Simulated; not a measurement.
Molecular dynamics of C₃H₁₀S₂Si

The input (input.yaml):

```yaml
crystal:
  periodic: [false, false, false]
  atoms:
    - { symbol: C, position_ang: [0.626031, -2.321662, -0.777479] }
    - { symbol: Si, position_ang: [0.581378, -0.551122, -0.155369] }
    - { symbol: C, position_ang: [1.149441, 0.665734, -1.471064] }
    - { symbol: S, position_ang: [-1.451393, -0.177822, 0.45968] }
    - { symbol: C, position_ang: [-1.253247, 1.465234, 1.245636] }
    - { symbol: S, position_ang: [-2.70741, 1.95152, 2.211697] }
    - { symbol: H, position_ang: [-0.044376, -2.455107, -1.633361] }
    - { symbol: H, position_ang: [0.324696, -3.025471, 0.004457] }
    - { symbol: H, position_ang: [1.639796, -2.584667, -1.100759] }
    - { symbol: H, position_ang: [1.450726, -0.390364, 1.051458] }
    - { symbol: H, position_ang: [0.528416, 0.585341, -2.369694] }
    - { symbol: H, position_ang: [2.189321, 0.462597, -1.75472] }
    - { symbol: H, position_ang: [1.100193, 1.701383, -1.117679] }
    - { symbol: H, position_ang: [-1.147444, 2.241603, 0.483447] }
    - { symbol: H, position_ang: [-0.360792, 1.476736, 1.877061] }
    - { symbol: H, position_ang: [-2.648337, 0.933369, 3.090889] }
basis:
  gaussian: { orbitals: "6-31G*" }
hamiltonian:
  xc: pbe0
md:
  timestep: 0.25
  n_steps: 300
  ensemble: nve
  temperature: 300.0
  initial_velocities: maxwell_boltzmann
  seed: 134372
scf:
  lower_state_search: "off"
```

Run as:

```bash
$ dft run input.yaml --threads 2 --pin off --max-ram 3072MiB --backend cpu --events-out ev --progress --plain --runs-dir out
```

It starts from a relaxed structure.

Output, in part (step lines, the closing report, with atoms numbered from 0):

```
md step     0: t =     0.00 fs  T =   300.0 K  F+E_penalty+E_count = -32807.41539182 eV  E_kin = 0.542892 eV  conserved = -32806.87249982 eV  (15 SCF iters)
md step     1: t =     0.25 fs  T =   298.6 K  F+E_penalty+E_count = -32807.41276666 eV  E_kin = 0.540271 eV  conserved = -32806.87249534 eV  (14 SCF iters)
md step     2: t =     0.50 fs  T =   294.3 K  F+E_penalty+E_count = -32807.40513576 eV  E_kin = 0.532663 eV  conserved = -32806.87247299 eV  (14 SCF iters)
md step     3: t =     0.75 fs  T =   287.6 K  F+E_penalty+E_count = -32807.39287059 eV  E_kin = 0.520436 eV  conserved = -32806.87243487 eV  (14 SCF iters)
md step     4: t =     1.00 fs  T =   278.6 K  F+E_penalty+E_count = -32807.37659303 eV  E_kin = 0.504209 eV  conserved = -32806.87238388 eV  (14 SCF iters)
md step     5: t =     1.25 fs  T =   267.9 K  F+E_penalty+E_count = -32807.35712811 eV  E_kin = 0.484804 eV  conserved = -32806.87232393 eV  (14 SCF iters)
md step     6: t =     1.50 fs  T =   256.0 K  F+E_penalty+E_count = -32807.33544363 eV  E_kin = 0.463184 eV  conserved = -32806.87225935 eV  (14 SCF iters)
md step     7: t =     1.75 fs  T =   243.4 K  F+E_penalty+E_count = -32807.31258264 eV  E_kin = 0.440388 eV  conserved = -32806.87219456 eV  (14 SCF iters)
[... lines left out ...]
md step   297: t =    74.25 fs  T =   169.7 K  F+E_penalty+E_count = -32807.17945722 eV  E_kin = 0.307171 eV  conserved = -32806.87228666 eV  (14 SCF iters)
md step   298: t =    74.50 fs  T =   173.3 K  F+E_penalty+E_count = -32807.18583578 eV  E_kin = 0.313546 eV  conserved = -32806.87228999 eV  (14 SCF iters)
md step   299: t =    74.75 fs  T =   175.9 K  F+E_penalty+E_count = -32807.19061778 eV  E_kin = 0.318334 eV  conserved = -32806.87228386 eV  (14 SCF iters)
md step   300: t =    75.00 fs  T =   177.7 K  F+E_penalty+E_count = -32807.19389888 eV  E_kin = 0.321629 eV  conserved = -32806.87226980 eV  (14 SCF iters)
Total energy: -32807.19392547 eV, -1205.6421392463 hartree
Atom 0 at     0.630657    -2.310722    -0.870911 Å, force    -0.625314    -0.143479     0.681606 eV/Å
Atom 1 at     0.578997    -0.578954    -0.152652 Å, force     0.498597     0.273940     0.505512 eV/Å
Atom 2 at     1.102817     0.710115    -1.414968 Å, force    -0.190875    -0.621561    -0.428365 eV/Å
Atom 3 at    -1.430179    -0.198962     0.494508 Å, force    -0.037379     0.560560     0.236161 eV/Å
Atom 4 at    -1.200383     1.424119     1.396953 Å, force     0.256370    -0.711897    -0.496782 eV/Å
Atom 5 at    -2.725011     1.989751     2.117719 Å, force    -0.527518     0.719554     0.058846 eV/Å
Atom 6 at    -0.311467    -2.834142    -0.601597 Å, force     0.453206     0.105251    -0.417521 eV/Å
Atom 7 at     1.442881    -2.871613    -0.427691 Å, force     0.326262    -0.225440     0.348043 eV/Å
Atom 8 at     0.816702    -2.327930    -1.932795 Å, force    -0.277580     0.051401    -0.612825 eV/Å
Atom 9 at     1.445486    -0.506218     1.098303 Å, force    -0.181836     0.033115    -0.409525 eV/Å
Atom 10 at     0.431144     0.581523    -2.283767 Å, force     0.198958     0.235944     0.194065 eV/Å
Atom 11 at     2.123303     0.548687    -1.762379 Å, force     0.224839    -0.148859    -0.057521 eV/Å
Atom 12 at     1.055903     1.730495    -1.068176 Å, force    -0.203414     0.500467     0.204922 eV/Å
Atom 13 at    -0.847717     2.224669     0.748086 Å, force    -0.444252     0.065086    -0.531836 eV/Å
Atom 14 at    -0.384802     1.354106     2.096343 Å, force     0.219177    -0.430306     0.768181 eV/Å
Atom 15 at    -2.917288     1.108470     3.112230 Å, force     0.310757    -0.263777    -0.042961 eV/Å
Dipole moment:     0.528010    -0.098565    -0.087926 e Å
```

The steps, from the saved trajectory:

```json
{"time (fs)": "0", "T (K)": "300", "potential energy less start (eV)": "0.000", "conserved less start (meV/atom)": "0.00"}
{"time (fs)": "2.5", "T (K)": "207", "potential energy less start (eV)": "0.168", "conserved less start (meV/atom)": "0.03"}
{"time (fs)": "5", "T (K)": "172", "potential energy less start (eV)": "0.232", "conserved less start (meV/atom)": "0.02"}
{"time (fs)": "7.5", "T (K)": "137", "potential energy less start (eV)": "0.296", "conserved less start (meV/atom)": "0.03"}
{"time (fs)": "10", "T (K)": "162", "potential energy less start (eV)": "0.250", "conserved less start (meV/atom)": "0.01"}
{"time (fs)": "12.5", "T (K)": "161", "potential energy less start (eV)": "0.252", "conserved less start (meV/atom)": "0.02"}
{"time (fs)": "15", "T (K)": "181", "potential energy less start (eV)": "0.216", "conserved less start (meV/atom)": "0.02"}
{"time (fs)": "17.5", "T (K)": "163", "potential energy less start (eV)": "0.248", "conserved less start (meV/atom)": "0.02"}
{"time (fs)": "20", "T (K)": "193", "potential energy less start (eV)": "0.194", "conserved less start (meV/atom)": "0.02"}
{"time (fs)": "22.5", "T (K)": "206", "potential energy less start (eV)": "0.171", "conserved less start (meV/atom)": "0.01"}
{"time (fs)": "25", "T (K)": "132", "potential energy less start (eV)": "0.304", "conserved less start (meV/atom)": "0.03"}
{"time (fs)": "27.5", "T (K)": "105", "potential energy less start (eV)": "0.352", "conserved less start (meV/atom)": "0.02"}
{"time (fs)": "30", "T (K)": "112", "potential energy less start (eV)": "0.340", "conserved less start (meV/atom)": "0.03"}
{"time (fs)": "32.5", "T (K)": "168", "potential energy less start (eV)": "0.240", "conserved less start (meV/atom)": "0.01"}
{"time (fs)": "35", "T (K)": "157", "potential energy less start (eV)": "0.259", "conserved less start (meV/atom)": "0.02"}
{"time (fs)": "37.5", "T (K)": "164", "potential energy less start (eV)": "0.245", "conserved less start (meV/atom)": "0.01"}
{"time (fs)": "40", "T (K)": "96", "potential energy less start (eV)": "0.370", "conserved less start (meV/atom)": "0.03"}
{"time (fs)": "42.5", "T (K)": "135", "potential energy less start (eV)": "0.299", "conserved less start (meV/atom)": "0.01"}
{"time (fs)": "45", "T (K)": "132", "potential energy less start (eV)": "0.304", "conserved less start (meV/atom)": "0.02"}
{"time (fs)": "47.5", "T (K)": "134", "potential energy less start (eV)": "0.301", "conserved less start (meV/atom)": "0.01"}
{"time (fs)": "50", "T (K)": "112", "potential energy less start (eV)": "0.341", "conserved less start (meV/atom)": "0.03"}
{"time (fs)": "52.5", "T (K)": "174", "potential energy less start (eV)": "0.228", "conserved less start (meV/atom)": "0.01"}
{"time (fs)": "55", "T (K)": "166", "potential energy less start (eV)": "0.244", "conserved less start (meV/atom)": "0.02"}
{"time (fs)": "57.5", "T (K)": "170", "potential energy less start (eV)": "0.236", "conserved less start (meV/atom)": "0.02"}
{"time (fs)": "60", "T (K)": "145", "potential energy less start (eV)": "0.282", "conserved less start (meV/atom)": "0.02"}
{"time (fs)": "62.5", "T (K)": "120", "potential energy less start (eV)": "0.327", "conserved less start (meV/atom)": "0.02"}
{"time (fs)": "65", "T (K)": "134", "potential energy less start (eV)": "0.301", "conserved less start (meV/atom)": "0.02"}
{"time (fs)": "67.5", "T (K)": "177", "potential energy less start (eV)": "0.224", "conserved less start (meV/atom)": "0.01"}
{"time (fs)": "70", "T (K)": "160", "potential energy less start (eV)": "0.254", "conserved less start (meV/atom)": "0.02"}
{"time (fs)": "72.5", "T (K)": "133", "potential energy less start (eV)": "0.302", "conserved less start (meV/atom)": "0.03"}
{"time (fs)": "75", "T (K)": "178", "potential energy less start (eV)": "0.221", "conserved less start (meV/atom)": "0.01"}
```

The run went to its last step. The conserved energy stayed within 0.035 meV per atom of its start (net change 0.014 meV per atom), so the integration is sound. Over the second half the temperature averaged 0.48 of the 300 K drawn at the start: a run that starts near a minimum puts about half its kinetic energy into the potential. A run of 0.075 ps of so small a system gives no equilibrium averages.

The same pairs are bonded in the first frame and the last. Pairs count as bonded within 1.25 times the sum of covalent radii (0.12 Å more for H–H).

Last frame:

```xyz
16
Properties=species:S:1:pos:R:3
C 0.631 -2.311 -0.871
Si 0.579 -0.579 -0.153
C 1.103 0.710 -1.415
S -1.430 -0.199 0.494
C -1.200 1.424 1.397
S -2.725 1.990 2.118
H -0.311 -2.834 -0.602
H 1.443 -2.872 -0.428
H 0.817 -2.328 -1.933
H 1.446 -0.506 1.098
H 0.431 0.582 -2.284
H 2.123 0.549 -1.762
H 1.056 1.730 -1.068
H -0.848 2.225 0.748
H -0.385 1.354 2.096
H -2.917 1.109 3.112
```

Time of the run: 30 min on 2 threads of Arm Neoverse N1, with other jobs on the host, peak memory 0.28 GiB.
